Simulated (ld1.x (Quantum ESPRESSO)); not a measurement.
Logarithmic derivatives: hafnium, PAW

Hf, PAW, made with ld1.x (Quantum ESPRESSO) 7.5 (PBE, scalar-relativistic). Core [Kr] 4d10 4f14 5s2, reference 5p6 5d2 6s1 6p0 (charge +1). Waves: 6s (bound): rcut 2.20, rcutus 3.05 bohr; 6s channel at 2.45 Ry: rcut 2.20, rcutus 3.05 bohr; 5p (bound): rcut 1.75, rcutus 2.20 bohr; 6p (bound, empty): rcut 1.75, rcutus 2.20 bohr; 5d (bound): rcut 2.55, rcutus 3.35 bohr; 5d channel at 2.2 Ry: rcut 2.55, rcutus 3.35 bohr. Local part: all-electron potential smoothed inside 1.85 bohr (lloc = -1). Core correction: a·sin(br)/r model core, default radius (ld1.x builds one for every PAW set, though the input has nlcc=.false.). Augmentation charge: GAUSS, radius 1.75 bohr.

The phase is arctan(r·u′/u) with u = r·R(r), unwrapped; energies in Ry, scanned from -5 to 5 Ry. A pole is an energy at which the radial function vanishes at the test radius. The pseudo phase is shifted by a multiple of π to meet the all-electron one at the reference energy, and phase errors are pseudo minus all-electron; the curves can meet again beyond the range given. Levels narrower than the energy grid can be missing from the lists of poles.

| channel | radius (bohr) | reference energy (Ry) | poles, all-electron | poles, pseudo | unbroken range about the reference energy with phases within 0.05 rad | phase error 1 Ry above the reference energy (rad) |
| --- | --- | --- | --- | --- | --- | --- |
| s | 3.64 | -0.81 | -0.10, 4.29 | -0.10, 4.21 | the whole range | -0.001 |
| p | 3.64 | -0.47 | -3.11, 0.81 | -3.11, 0.79 | below 2.2 | -0.002 |
| d | 3.64 | -0.68 | -0.49, 2.52 | -0.49, 2.52 | below 0.7 | -0.013 |

Note: ghost state, extra bound levels that the all-electron valence spectrum of the same l lacks: s at -105.7 eV (p not tested). A true bound ghost makes a file unfit for plane-wave use. Its overlap operator is not positive definite in a basis up to 400 Ry (lowest eigenvalue p -0.34), so the file is unfit for use: the generalised eigenproblem breaks down once the basis is large enough, and its test numbers describe a broken file.

Phases in the d channel:

```
E (Ry)  all-electron  pseudo
 -5.00         1.442   1.441
 -4.48         1.433   1.433
 -3.96         1.423   1.423
 -3.44         1.411   1.410
 -2.92         1.394   1.393
 -2.40         1.370   1.369
 -1.88         1.331   1.331
 -1.36         1.249   1.248
 -0.84         0.569   0.564
 -0.32        -1.699  -1.701
  0.20        -1.959  -1.968
  0.72        -2.874  -2.924
  1.24        -4.321  -4.328
  1.76        -4.581  -4.582
  2.28        -4.681  -4.681
  2.80        -4.745  -4.746
  3.32        -4.806  -4.810
  3.84        -4.894  -4.912
  4.36        -5.120  -5.251
  4.88        -6.657  -7.213
```

Time and hardware: the calculation behind this took 2.2 s of wall time on one thread (processor not recorded).
